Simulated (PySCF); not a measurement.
## Spinor energies of Lr⁷²⁺ (lawrencium, charge +72)

Start: [Ar] 3d10 4s2 4p1; 4p3/2 filled at m_j = +3/2. Calculated with PySCF 2.14 in an even-tempered Gaussian basis (15 s from 15 bohr⁻², ratio 2.8; 14 p from 20 bohr⁻², ratio 2.8; 8 d from 35 bohr⁻², ratio 2.8; 4 f from 78 bohr⁻², ratio 3): generalised Hartree-Fock with the X2C-1e Hamiltonian and a Gaussian nucleus; one run each with spin-orbit coupling (SO) screened by Boettger's factors, then bare. This is a chosen level, not necessarily the ground level.

| spinor shell | electrons | ε, screened SO (eV) | ε, bare SO (eV) | weight of nominal j (bare SO) | rms radius, bare SO (bohr) |
| --- | --- | --- | --- | --- | --- |
| 1s1/2 | 2 | -158909.8 | -158901.7 | 1.000 | 0.0127 |
| 2s1/2 | 2 | -35201.6 | -35199.1 | 1.000 | 0.0515 |
| 2p1/2 | 2 | -34242.3 | -34393.4 | 1.000 | 0.0424 |
| 2p3/2 | 4 | -27396.0 | -27365.6 | 1.000 | 0.0537 |
| 3s1/2 | 2 | -12650.8 | -12650.1 | 1.000 | 0.131 |
| 3p1/2 | 2 | -12226.9 | -12263.3 | 1.000 | 0.123 |
| 3p3/2 | 4 | -10519.1 | -10511.4 | 1.000 | 0.143 |
| 3d3/2 | 4 | -9910.7 | -9933.3 | 1.000 | 0.122 |
| 3d5/2 | 6 | -9584.4 | -9571.2 | 1.000 | 0.128 |
| 4s1/2 | 2 | -6159.6 | -6159.5 | 1.000 | 0.271 |
| 4p3/2 | 1 | -5424.2 | -5421.5 | 1.000 | 0.278 |

```tsv
quantity	screened SO	bare SO
E (hartree)	-32735.52049	-32744.66120
M_J	3/2	3/2
⟨J²⟩	3.750	3.750
⟨L²⟩	2.283	2.298
⟨S²⟩	1.033	1.048
```

Each row is a mean over spinors that exchange with the open shell spreads, by up to 20.261 eV (4s1/2).

Breit and QED terms are absent; they matter most for the inner s and p1/2 levels.

Densities and radii are taken from the X2C orbitals without a picture-change correction, which distorts them close to the nucleus.
